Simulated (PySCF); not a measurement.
CH7AlO3Si, SMILES C[SiH2][O][Al]([OH])[OH]. Atoms are numbered in the order given.

```xyz
13

Si    -1.6314     0.8517     0.5050
C     -3.0446    -0.3545     0.7616
O     -0.2646     0.0275     0.0693
Al     1.3393    -0.2676    -0.3745
O      1.8991    -1.8412    -0.6814
O      2.4161     1.0343    -0.5171
H     -1.3840     1.6088     1.7697
H     -1.9955     1.8287    -0.5660
H     -3.2546    -0.9174    -0.1622
H     -2.8048    -1.0788     1.5568
H     -3.9645     0.1797     1.0524
H      1.3552    -2.6314    -0.6231
H      3.3386     0.9279    -0.7656
```

Coordinates come from a B3LYP-D3(BJ)/def2-SVP optimisation. The structure was generated by enumeration; whether it is a known compound was not checked. Other conformers were not sampled.

These are PBE/def2-TZVP run with PySCF values and carry that method's errors.

ESP charges are fitted to the potential on shells at 1.4 to 2.0 van der Waals radii. Atomic charges (e):

```csv
atom,meta-Löwdin,Mulliken,IAO,Löwdin,ESP fit
Si1,0.85,0.31,1.00,0.15,0.79
C2,-0.61,-0.47,-0.75,-0.47,-0.85
O3,-0.82,-0.26,-0.88,0.04,-0.65
Al4,1.24,0.52,1.34,-0.20,1.19
O5,-0.76,-0.50,-0.81,-0.11,-0.84
O6,-0.76,-0.50,-0.81,-0.10,-0.81
H7,-0.12,-0.05,-0.15,-0.04,-0.16
H8,-0.12,-0.05,-0.15,-0.04,-0.16
H9,0.13,0.13,0.16,0.13,0.21
H10,0.13,0.13,0.16,0.13,0.21
H11,0.14,0.13,0.16,0.13,0.21
H12,0.35,0.31,0.37,0.18,0.42
H13,0.35,0.31,0.37,0.18,0.43
```
